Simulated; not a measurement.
Results of a calculation; reference values are marked as such.
The radium ion Ra84+, configuration [He] 2s2. Level of theory: scalar-relativistic Kohn-Sham, BLYP, spin-polarised, spherical densities, finite nucleus; Fermi nuclear charge, rms radius 5.7211 fm (a radial shooting solver on a logarithmic mesh with Libxc functionals).

Unscreened Slater integrals over Kohn-Sham orbitals (cm^-1). They are taken over the spin-up orbitals. Empty in this configuration: 2p.

\begin{tabular}{lr}
integral & value \\ \hline
F0(2s,2s) & 3369300 \\
F0(2s,1s) & 4807800 \\
G0(2s,1s) & 526060 \\
F0(2s,2p) & 3501900 \\
G1(2s,2p) & 2014000 \\
F0(1s,1s) & 1.4481e+07 \\
F0(1s,2p) & 5071400 \\
G1(1s,2p) & 998650 \\
F0(2p,2p) & 3722500 \\
F2(2p,2p) & 1760500 \\
\end{tabular}

Cost: the run behind this took 0.08 s on one thread (processor not recorded).
